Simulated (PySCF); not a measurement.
Saddle point of CH8OSi2, closed shell (Si₂H₄ ([SiH][SiH3]) + CH₄O ([CH3][OH]) → CH₈OSi₂ ([CH3][O][SiH2][SiH3]); bonds formed: Si1–H3; dative contacts that become bonds: Si1–O4; bonds broken: H3–O4), PBE0-D4/def2-TZVP structure:

Si1  (-1.400, -0.478, 0.124)
Si2  (0.550, -1.794, 0.127)
H3  (-1.685, 0.917, -0.666)
O4  (-0.889, 1.334, 0.219)
C5  (0.377, 1.699, -0.308)
H6  (-1.972, -0.691, 1.492)
H7  (1.394, -1.529, -1.071)
H8  (1.408, -1.636, 1.337)
H9  (0.092, -3.211, 0.065)
H10  (0.540, 1.257, -1.297)
H11  (0.423, 2.785, -0.389)
H12  (1.162, 1.348, 0.368)
(Å)

Energies are electronic, without zero-point energy. Barriers and step energies count from the start structure reached by relaxing down the imaginary mode; all methods use the PBE0-D4 structures, on which another method's saddle can fall below an end. Program: PySCF 2.14 with density fitting (its default auxiliary sets; JK sets also for MP2 and CCSD(T)). Basis: def2-TZVPP, with def2-QZVPP for the basis limit. Cores are frozen in the correlated methods. B3LYP uses VWN-RPA correlation. Extrapolation: Hartree–Fock as exp(−7.88 √X), correlation as X^−2.97.

```
   method  barrier (kJ/mol)  step energy (kJ/mol)
    SPW92              59.9                -199.8
   PBE-D4              70.2                -202.8
r2SCAN-D4              73.6                -225.4
  PBE0-D4              90.6                -213.9
 B3LYP-D4              94.6                -217.8
 BHLYP-D4                 ?                -230.7
  wB97M-V             105.0                -210.9
       HF                 ?                -249.0
      MP2                 ?                -228.9
     CCSD             112.6                -222.2
  CCSD(T)             100.5                -218.1
```

Problem. Fill in the withheld barriers. (To be estimated.)

Solution. By the calculation: HF 155.4; MP2 89.5; BHLYP-D4 118.0 kJ/mol. Each is the energy of the saddle less that of the start structure, by the same method.

For comparison, the barrier by CCSD(T) at an estimated basis limit (MP2 extrapolated from triple and quadruple zeta, plus CCSD(T) − MP2 in triple zeta) is 98.1 kJ/mol.

The T1 diagnostic stays at or below 0.016. The restricted Hartree–Fock reference is unstable towards an unrestricted one at one or more of these structures.

Losses and insertions of silylenes and their heavier kin drive the gas-phase chemistry of silicon and germanium vapour deposition.

Labels in which every atom is bracketed show which atoms are joined, not bond orders.

For scale, one of the runs: CCSD(T)/def2-TZVPP, 258 basis functions, launched by `OMP_NUM_THREADS=4 python run.py`. Hardware: 4 CPU threads of an Intel Xeon, shared host. Wall time 31 min; peak host memory 5.5 GiB.
